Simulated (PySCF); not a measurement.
NMR problem set

Theory: coordinates at the GFN2-xTB level, GIAO PBE0/pcSseg-1 shieldings, in PySCF 2.14 (one averaged value for each set of equivalent atoms, no solvent, non-relativistic, single conformer).

Scale: TMS for 1H (31.72 ppm), 13C (186.93 ppm) (reference shieldings calculated alike). Where no couplings were computed, multiplicities follow the n + 1 count of equivalent neighbours, and m marks all less simple cases (inequivalent or close neighbours, rings, F or P nearby). Acid and N–H amide carbonyl carbons lie up to 10 ppm further downfield in solution (hydrogen bonding). Shifts are as computed. Against solution values, carbons near 30 ppm lie about +3 ppm off and those near 130 ppm about +5 ppm; carbons on Cl a further +6 ppm. Of 1309 compounds with measured shifts, 239 miss one by over three times the rms of a fit or turn the order of signals round; such compounds aren't used in these exercises. Carbons bonded to Cl come out too deshielded. OH and NH positions are gas-phase values without hydrogen bonding to other molecules.

(1) C$_{5}$H$_{4}$ClN. 1H NMR (500 MHz, computed): δ 6.47 (m, 1H), 6.43 (m, 1H), 3.78 (m, 1H), 1.93 (m, 1H). 13C{1H} NMR (computed): δ 137.6, 121.3, 121.0, 40.3, 13.6. Identify the compound.

(2) C$_{3}$H$_{9}$NO$_{2}$Si$_{3}$. 1H NMR (400 MHz, computed): δ 6.43 (br s, 1H), 5.14 (s, 2H), 4.89 (s, 6H). 13C{1H} NMR (computed): δ 157.8, 103.9, 96.4. Identify the compound.

## Answers

(1) SMILES C=C1[C@@H](Cl)[C@@H]1C#N. The formula gives 4 degrees of unsaturation (1 ring in the answer). 5 carbon signals for 5 carbons: no two carbons are equivalent. Carbon types of the structure: 2 × C, 2 × CH, 1 × CH2, which accounts for all hydrogens. δC 137.6: fully substituted alkene carbon; the olefinic region. δC 121.3: nitrile carbon; C≡N carbons fall here, among the sp2 signals but without a proton. δC 121.0: terminal =CH2 carbon; as expected for a trigonal carbon in a double bond. δH 6.47, 6.43: hydrogen on a terminal =CH2 carbon; attached to an sp2 carbon and in the plane of the double bond.

The shifts were computed for this structure.

(2) SMILES O=C(O)C#C[SiH2]N([SiH3])[SiH3]. Rings plus π bonds: 3 (no ring in the answer). 3 carbon signals for 3 carbons: no two carbons are equivalent. Carbon types of the structure: 3 × C, leaving 9 H on heteroatoms. δC 157.8: carboxylic acid carbon; lone-pair donation from the attached heteroatom keeps it upfield of a ketone carbonyl. δC 103.9, 96.4: alkyne carbon; the triple bond shields along its axis, which puts it between sp3 and sp2 carbons. δH 6.43: hydrogen on an acid hydroxyl oxygen; exchangeable, gas-phase position. δH 5.14: hydrogen on a silicon bonded to C, N.

The data come from this structure; uniqueness wasn't tested.

Of two timed runs behind this (PBE0/pcSseg-1 NMR shielding; inputs of 11 to 18 atoms), the shorter took 13 s of wall time and the longer 84 s, on one thread of Arm Neoverse N1 or Arm Neoverse V1. The hosts were shared with other jobs, which can slow a run.
